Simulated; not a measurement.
Values are calculated unless marked as measured or tabulated.
The radon ion Rn2+, configuration [Hg] 6p4.

Level of theory: Dirac Kohn-Sham, PBE, spin-unpolarised, spherical densities, finite nucleus; open shells are shared between the two j in proportion to 2j + 1; Fermi nuclear charge, rms radius 5.6915 fm (a radial shooting solver on a logarithmic mesh with Libxc functionals).

Energy parts (eV):
part                       energy
total                  -642482.30
kinetic                 761067.48
electron-nucleus      -1635093.91
Hartree                 243071.31
exchange-correlation    -11527.19

Orbitals (lengths in bohr, moments of r in powers of bohr; <r^-3> diverges for s and p1/2; r(max) is where P^2 peaks):
orbital	occ.	eigenvalue (eV)	<r>	<r^-3>	r(max)	<r^2>
1s1/2	2	-98375.34	0.01505	-	0.009126	0.0003154
2s1/2	2	-17914.18	0.06253	-	0.05366	0.004698
2p1/2	2	-17246.18	0.05103	-	0.03889	0.003278
2p3/2	4	-14495.73	0.06045	27700	0.04708	0.004452
3s1/2	2	-4407.819	0.1626	-	0.1511	0.03039
3p1/2	2	-4102.519	0.1532	-	0.1403	0.02747
3p3/2	4	-3480.456	0.1703	6674	0.1568	0.03371
3d3/2	4	-2981.296	0.1475	1178	0.1212	0.02553
3d5/2	6	-2851.043	0.1526	940.5	0.1257	0.02721
4s1/2	2	-1065.760	0.3565	-	0.3381	0.1436
4p1/2	2	-930.7631	0.3563	-	0.3347	0.1446
4p3/2	4	-774.4068	0.3915	1689	0.3674	0.1742
4d3/2	4	-555.0759	0.3924	274.6	0.3569	0.1776
4d5/2	6	-525.9407	0.4033	213.8	0.3666	0.1875
4f5/2	6	-239.6721	0.4043	49.66	0.3187	0.1937
4f7/2	8	-232.6304	0.4101	46.84	0.3230	0.1992
5s1/2	2	-220.4962	0.7697	-	0.7210	0.6630
5p1/2	2	-171.5268	0.8113	-	0.7491	0.7403
5p3/2	4	-138.8376	0.8951	350.0	0.8228	0.9010
5d3/2	4	-68.4531	1.054	42.76	0.9202	1.271
5d5/2	6	-64.0106	1.088	32.68	0.9469	1.355
6s1/2	2	-40.3326	1.810	-	1.632	3.664
6p1/2	1.33333	-28.1511	2.076	-	1.832	4.847
6p3/2	2.66667	-23.7656	2.318	45.92	2.045	6.039

The highest occupied level is 6p3/2 at -23.766 eV. Summed over all electrons, <r^2> = 55.93 bohr^2, which gives a Langevin (diamagnetic) susceptibility term of -44.3 x 10^-6 cm^3/mol. For comparison, the ionisation energy in NIST's Atomic Spectra Database is 29 eV (semi-empirical). In exact Kohn-Sham theory the highest level is minus the ionisation energy, but local and semilocal functionals leave it too shallow, through self-interaction and a potential that decays too fast; potentials with the right tail come closer.

Beside tabulated values, note that spin-unpolarised runs miss the spin-polarisation part of the exchange energy of open shells.

Run time: the run behind this took 0.17 s (wall time) on one thread (processor not recorded).
